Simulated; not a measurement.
`C[SiH2]SS` + `C=COBO` → `O[SiH2]SS` + `C=COBC`  (redistribution)

Program: an electronic-structure code. Geometries: PBE0-D4/def2-TZVP. ΔE: electronic, gas phase. CBS: MP2 limit from def2 TZ/QZ plus the TZ coupled-cluster correction, frozen cores. One conformer a species, not always the lowest.

`C[SiH2]SS`:

Z-matrix (Å, degrees):
```
C
Si 1 1.861
H 1 1.092 2 110.7
H 1 1.093 2 110.1 3 120.1
H 1 1.092 2 110.3 3 -120.3
S 2 2.151 1 112.2 3 61.0
H 2 1.487 1 110.9 3 -177.5
H 2 1.489 1 111.6 3 -55.0
S 6 2.065 2 98.3 1 60.8
H 9 1.346 6 98.1 2 88.4
```

`C=COBO`:

Z-matrix (Å, degrees):
```
C
C 1 1.324
H 1 1.081 2 119.4
H 1 1.083 2 122.2 3 179.6
O 2 1.358 1 125.7 3 -179.1
H 2 1.085 1 122.3 3 -1.5
B 5 1.362 2 123.8 1 -42.5
O 7 1.354 5 116.1 2 172.0
H 7 1.199 5 121.2 2 -9.1
H 8 0.958 7 112.6 5 177.4
```

`O[SiH2]SS`:

Cartesian coordinates in Å:
```
O -0.055 1.756 -0.286
Si 0.860 0.403 -0.187
S -0.061 -1.299 -1.115
S -1.753 -1.258 0.074
H -0.916 1.717 0.138
H 1.119 0.038 1.228
H 2.108 0.669 -0.937
H -1.302 -2.027 1.085
```

`C=COBC`:

Z-matrix (Å, degrees):
```
C
B 1 1.560
H 1 1.097 2 109.0
H 1 1.091 2 115.1 3 -121.1
H 1 1.094 2 109.9 3 114.8
O 2 1.361 1 125.0 3 110.4
H 2 1.200 1 121.6 3 -70.3
C 6 1.361 2 126.7 1 -5.0
C 8 1.322 6 125.0 2 -59.0
H 8 1.086 6 112.4 2 124.6
H 9 1.081 8 119.6 6 -177.1
H 9 1.083 8 121.9 6 2.1
```

```tsv
species	CCSD(T)/CBS(def2) energy (Eh)
`C[SiH2]SS`	-1126.32699
`C=COBO`	-254.32188
`O[SiH2]SS`	-1162.28116
`C=COBC`	-218.35455
```

(1) Work out ΔE.

Largest T1 diagnostic among the species: 0.013.

## Answers

(1) ΔE = (-1162.28116) + (-218.35455) − (-1126.32699) − (-254.32188) = 0.01316 Eh = +8.3 kcal/mol.

Wall-clock times of runs on species here (8 to 12 atoms): PBE0-D4/def2-TZVP relaxation (4 runs), 26 to 51 s each; PBE0-D4/def2-TZVP vibrational analysis (3 runs), 2.2 to 3.6 min each. They ran on 2 to 4 threads of Arm Neoverse V1 or Arm Neoverse V2 (where recorded). Some hosts were shared, so the times are rough. The program was a development build.
